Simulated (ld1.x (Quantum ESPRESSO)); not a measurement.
# Ti (Z = 22): PAW pseudisation with PBEsol, scalar-relativistic reference atom.

Input for ld1.x (Quantum ESPRESSO) 7.5:

```
&input
   title='Ti', zed=22., rel=1, dft='PBESOL', iswitch=3,
   config='[Ar] 3d2 4s1.5 4p0',
   nld=3, rlderiv=4.25, eminld=-3.0, emaxld=5.0, deld=0.02
 /
 &inputp
   pseudotype=3, lpaw=.true., tm=.true., lloc=-1, rcloc=3.65,
   nlcc=.true., new_core_ps=.true., rcore=1.50,
   which_augfun='BESSEL', rmatch_augfun=2.70,
   file_pseudopw='Ti.UPF', file_wfcaegen='ae.wfc', file_wfcncgen='nc.wfc', file_beta='beta', file_chi='chi', file_wfcusgen='us.wfc'
 /
6
4S  1  0   1.50   0.00  3.15  3.40  0.0
4S  1  0   0.00   0.10  3.15  3.40  0.0
4P  2  1   0.00   0.00  3.45  3.90  0.0
4P  2  1   0.00   1.95  3.45  3.90  0.0
3D  3  2   2.00   0.00  2.40  2.95  0.0
3D  3  2   0.00   3.10  2.40  2.95  0.0
 &test
   configts(1)='3d2 4s1.5 4p0'
 /
```

Command:

```bash
ld1.x < Ti.in > Ti.out
```

Output (shortened: banner, matrices, multipoles, cross overlaps and the repeated all-electron block are left out):

```
Program LD1 v.7.5
     --------------------------- All-electron run ----------------------------

     Ti
     scalar relativistic calculation

     atomic number is 22.00
     dft =PBESOL   lsd =0 sic =0 latt =0  beta=0.20 tr2=1.0E-14
     Exchange-correlation= PBESOL
                           (   1   4  10   8   0   0   0)
     mesh =1177 r(mesh) = 100.37945 a.u. xmin = -7.00 dx = 0.01250
     1 Ry =  13.60569312 eV, c = 137.03599908

     n l     nl                  e(Ry)          e(Ha)          e(eV)
     1 0     1S 1( 2.00)      -357.6744      -178.8372     -4866.4076
     2 0     2S 1( 2.00)       -39.6650       -19.8325      -539.6695
     2 1     2P 1( 6.00)       -32.8808       -16.4404      -447.3664
     3 0     3S 1( 2.00)        -4.8450        -2.4225       -65.9190
     3 1     3P 1( 6.00)        -3.1051        -1.5526       -42.2475
     3 2     3D 1( 2.00)        -0.5637        -0.2819        -7.6696
     4 0     4S 1( 1.50)        -0.5389        -0.2695        -7.3322
     4 1     4P 1( 0.00)        -0.2879        -0.1440        -3.9177

     final scf error:  2.7E-15 reached in  24 iterations

     Etot =   -1704.983158 Ry,    -852.491579 Ha,  -23197.477625 eV

     Ekin =    1719.118332 Ry,     859.559166 Ha,   23389.796473 eV
     Encl =   -4050.303158 Ry,   -2025.151579 Ha,  -55107.181825 eV
     Eh   =     707.908734 Ry,     353.954367 Ha,    9631.588991 eV
     Exc  =     -81.707066 Ry,     -40.853533 Ha,   -1111.681264 eV

     normalization and overlap integrals

     s(1S/1S) =  1.000000  <r> =   0.0696  <r2> =    0.0065  r(max) =   0.0455
     s(2S/2S) =  1.000000  <r> =   0.3253  <r2> =    0.1251  r(max) =   0.2682
     s(2P/2P) =  1.000000  <r> =   0.2901  <r2> =    0.1038  r(max) =   0.2196
     s(3S/3S) =  1.000000  <r> =   1.0081  <r2> =    1.1728  r(max) =   0.8685
     s(3P/3P) =  1.000000  <r> =   1.0869  <r2> =    1.3931  r(max) =   0.9016
     s(3D/3D) =  1.000000  <r> =   1.5666  <r2> =    3.2789  r(max) =   0.9841
     s(4S/4S) =  1.000000  <r> =   3.3261  <r2> =   12.6430  r(max) =   2.8475
     s(4P/4P) =  1.000000  <r> =   4.2521  <r2> =   20.8652  r(max) =   3.5217

     ------------------------ End of All-electron run ------------------------

     --------------------- Generating PAW atomic setup --------------------

      Generating local potential from pseudized AE potential:
      Matching radius rcloc =   3.6500

      Local pseudo, rcloc= 3.611 Estimated cut-off energy=     1.79 Ry

      Computing core charge for nlcc:

       r > 1.51 : true rho core
      Core charge pseudized with two Bessel functions
      Integrated core pseudo-charge :   9.47
      Wfc-us  4S rcutus= 3.435  Estimated cut-off energy=     4.01 Ry
      Wfc-us  4S rcutus= 3.435  Estimated cut-off energy=     5.86 Ry
      Wfc-us  4P rcutus= 3.892  Estimated cut-off energy=     5.04 Ry
      Wfc-us  4P rcutus= 3.892  Estimated cut-off energy=     4.88 Ry
      Wfc-us  3D rcutus= 2.956  Estimated cut-off energy=    13.51 Ry
      Wfc-us  3D rcutus= 2.956  Estimated cut-off energy=    18.66 Ry

     Required augmentation: BESSEL   radius:    2.700000
     Suggested rho cutoff for augmentation:  13.53 Ry

     Estimated PAW energy =  -84.906748 Ryd

     ------------------- End of pseudopotential generation -------------------

     Computing logarithmic derivative in   4.27476
     Computing logarithmic derivative in   4.27476
     Computing the partial wave expansion
     R is outside the sphere for l=    0 j= 0.00
     R is outside the sphere for l=    0 j= 0.00
     R is outside the sphere for l=    1 j= 0.00
     R is outside the sphere for l=    1 j= 0.00
     R is outside the sphere for l=    2 j= 0.00
     R is outside the sphere for l=    2 j= 0.00

     ---------------------- Testing the pseudopotential ----------------------

     Ti
     scalar relativistic calculation

     atomic number is 22.00   valence charge is  4.00
     dft = SLA  PW   PSX  PSC   lsd =0 sic =0 latt =0  beta=0.20 tr2=1.0E-14
     mesh =1177 r(mesh) = 100.37945 xmin = -7.00 dx = 0.01250

     n l     nl             e AE (Ry)        e PS (Ry)    De AE-PS (Ry)
     3 2     3D   1( 2.00)       -0.56371       -0.56371        0.00000
     1 0     4S   1( 1.50)       -0.53891       -0.53891        0.00000
     2 1     4P   1( 0.00)       -0.28794       -0.28794        0.00000

     eps = 2.3E-16  iter =  3

     Etot =   -1704.983158 Ry,    -852.491579 Ha,  -23197.477625 eV
     Etotps =   -84.906749 Ry,     -42.453374 Ha,   -1155.215164 eV

     Ekin =      17.957872 Ry,       8.978936 Ha,     244.329295 eV
     Encl =     -26.173555 Ry,     -13.086778 Ha,    -356.109357 eV
     Ehrt =       5.016000 Ry,       2.508000 Ha,      68.246156 eV
     Ecxc =     -81.707065 Ry,     -40.853533 Ha,   -1111.681258 eV
     (Ecc =     -13.861399 Ry,      -6.930700 Ha,    -188.593947 eV)

     ---------------------- End of pseudopotential test ----------------------
```

Generation and configuration tests took about 1.6 s on one core of a shared server CPU.
